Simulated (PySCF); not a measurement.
Members of one series of related molecules.

All values: PBE0/pcSseg-1 (PySCF) at GFN2-xTB geometries, gas phase, one conformer each.

(1) Rank by the lowest Hirshfeld charge on any atom, lowest value first.
A. `COC(=O)[C@@H]([SiH3])C#C[SiH2]F`
B. `C(#C[C@@H](CC)[SiH3])[SiH2]F`
C. `[H]/N=C\[C@H]([SiH3])C#C[SiH2]F`

(2) Rank by HOMO energy, highest first.
A. `[SiH3][C@H](N[SiH3])C#C[SiH2]F`
B. `FC[C@H]([SiH3])C#C[SiH2]F`
C. `[H]/N=C\[C@H]([SiH3])C#C[SiH2]F`
D. `F[SiH2]C#CC[SiH3]`

Answers

(1) A (-0.251 e), C (-0.230 e), B (-0.212 e).

(2) A (-7.16 eV), C (-7.60 eV), D (-7.72 eV), B (-7.88 eV).

All values together:

| SMILES | change | formula | μ (D) | HOMO (eV) | LUMO (eV) | lowest IAO charge (e) | highest IAO charge (e) | lowest Hirshfeld charge (e) | highest Hirshfeld charge (e) |
| --- | --- | --- | --- | --- | --- | --- | --- | --- | --- |
| F[SiH2]C#CC[SiH3] | parent | C3H7FSi2 | 2.82 | -7.72 | -0.51 | -0.554 (C) | +1.113 (Si) | -0.212 (F) | +0.438 (Si) |
| F[SiH2]C#C[C@H]([SiH3])C1CCC1 | H on C replaced by cBu | C7H13FSi2 | 2.76 | -7.51 | -0.51 | -0.543 (F) | +1.113 (Si) | -0.212 (F) | +0.438 (Si) |
| F[SiH2]C#C[C@H]([SiH3])N[SiH3] | H on C replaced by NHSiH3 | C3H10FNSi3 | 1.81 | -7.16 | -0.70 | -0.662 (N) | +1.114 (Si) | -0.234 (N) | +0.442 (Si) |
| [H]/N=C\[C@H]([SiH3])C#C[SiH2]F | H on C replaced by CH=NH | C4H8FNSi2 | 3.14 | -7.60 | -0.88 | -0.541 (F) | +1.114 (Si) | -0.230 (N) | +0.447 (Si) |
| CC[C@@H]([SiH3])C#C[SiH2]F | H on C replaced by C2H5 | C5H11FSi2 | 2.85 | -7.66 | -0.51 | -0.543 (F) | +1.111 (Si) | -0.212 (F) | +0.438 (Si) |
| FC[C@H]([SiH3])C#C[SiH2]F | H on C replaced by CH2F | C4H8F2Si2 | 1.75 | -7.88 | -0.77 | -0.541 (F) | +1.116 (Si) | -0.210 (F) | +0.444 (Si) |
| COC(=O)[C@@H]([SiH3])C#C[SiH2]F | H on C replaced by COOCH3 | C5H9FO2Si2 | 3.41 | -7.80 | -0.67 | -0.542 (F) | +1.118 (Si) | -0.251 (O) | +0.448 (Si) |

Conformers: `[F:1][SiH2:2][C:3]#[C:4][C@H:5]([SiH3:6])[CH:7]1[CH2:8][CH2:9][CH2:10]1` with C4–C5–C7–C8 -170°, C5–C7–C8–C9 130°, C7–C8–C9–C10 -10°, C8–C9–C10–C7 10°, C5–C7–C10–C9 -130°; `[F:1][SiH2:2][C:3]#[C:4][C@H:5]([SiH3:6])[NH:7][SiH3:8]` with C4–C5–N7–Si8 -81°; `[H]/[N:1]=[CH:2]\[C@H:3]([SiH3:4])[C:5]#[C:6][SiH2:7][F:8]` with N1–C2–C3–Si4 100°; `[CH3:1][CH2:2][C@@H:3]([SiH3:4])[C:5]#[C:6][SiH2:7][F:8]` with C1–C2–C3–Si4 176°; `[F:1][CH2:2][C@H:3]([SiH3:4])[C:5]#[C:6][SiH2:7][F:8]` with F1–C2–C3–Si4 -55°; `[CH3:1][O:2][C:3](=[O:4])[C@@H:5]([SiH3:6])[C:7]#[C:8][SiH2:9][F:10]` with C1–O2–C3–O4 0°, O2–C3–C5–Si6 89°.

Problem. Give the shifts from the parent, `F[SiH2]C#CC[SiH3]`.

Solution. 
| SMILES | change in μ (D) | change in HOMO (eV) | change in LUMO (eV) |
| --- | --- | --- | --- |
| F[SiH2]C#C[C@H]([SiH3])C1CCC1 | -0.06 | +0.21 | 0.00 |
| F[SiH2]C#C[C@H]([SiH3])N[SiH3] | -1.01 | +0.56 | -0.19 |
| [H]/N=C\[C@H]([SiH3])C#C[SiH2]F | +0.32 | +0.12 | -0.37 |
| CC[C@@H]([SiH3])C#C[SiH2]F | +0.03 | +0.06 | 0.00 |
| FC[C@H]([SiH3])C#C[SiH2]F | -1.07 | -0.16 | -0.26 |
| COC(=O)[C@@H]([SiH3])C#C[SiH2]F | +0.59 | -0.08 | -0.16 |

Cost: 7 timed runs behind this (PBE0/pcSseg-1 NMR shielding; inputs of 13 to 23 atoms) needed 30 s to 2.3 min of wall time each (median 66 s), on one thread of Arm Neoverse N1. The hosts were shared with other jobs.
